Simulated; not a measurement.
# One elementary step

Start structure (CH₉NOSi, closed shell), relaxed at PBE0-D4/def2-TZVP:

```tsv
atom	x (Å)	y (Å)	z (Å)
Si1	0.0368	0.9350	1.1768
C2	-0.7398	-0.7434	1.2191
H3	1.4849	0.8686	1.5256
H4	-0.6064	1.8762	2.1402
O5	-0.1481	1.5260	-0.3664
H6	0.0023	-1.3975	-2.7091
N7	0.6394	-1.0753	-1.9914
H8	-0.5864	-1.2108	2.1952
H9	-1.8144	-0.6814	1.0329
H10	-0.2862	-1.3723	0.4477
H11	0.0691	2.4489	-0.5027
H12	0.3846	-0.1188	-1.7657
H13	1.5643	-1.0552	-2.4023
```

The step: CH₆OSi ([CH3][SiH2][OH]) + NH₃ → SiNH₅O ([NH2][SiH2][OH]) + CH₄; bonds formed: Si1–N7, C2–H6; bonds broken: Si1–C2, H6–N7. Basis: def2-TZVPP and def2-QZVPP; cores frozen in the correlated methods. Extrapolation: Hartree–Fock as exp(−7.88 √X), correlation as X^−2.97. Energies below are by CCSD(T) at an estimated basis limit (MP2 extrapolated from triple and quadruple zeta, plus CCSD(T) − MP2 in triple zeta).

What are the electronic barrier and the energy of the step, from the start structure to the end structure? (Judge from chemistry; the value comes from the calculation.)

The calculation gives: Barrier 51.33 kcal/mol; step energy -13.39 kcal/mol (downhill); reverse barrier, their difference, 64.72 kcal/mol. Barrier and step energy count from the start structure, the reverse barrier from the end structure.

The saddle point: One imaginary mode of 1251i cm⁻¹.
```tsv
pair	start (Å)	saddle (Å)	end (Å)
Si1–N7	3.80	1.87	1.71
C2–H6	4.05	1.54	1.09
Si1–C2	1.85	2.30	3.94
H6–N7	1.01	1.18	2.92
```

Zero-point energy (harmonic, PBE0-D4): ZPE is 65.29 kcal/mol at the start and 63.17 kcal/mol at the saddle, so the barrier goes from 51.33 to 49.20 kcal/mol.

T1 diagnostic: at most 0.011.

Labels in which every atom is bracketed show which atoms are joined, not bond orders.

For scale, one of the runs: CCSD(T)/def2-TZVPP, 261 basis functions, launched by `dft run in.yaml --threads 4 --pin off --events-out ev --progress --plain --max-ram 9574MiB`. Hardware: 4 CPU threads of an Intel Xeon, shared host. Wall time 3.1 min; peak host memory 6.2 GiB.
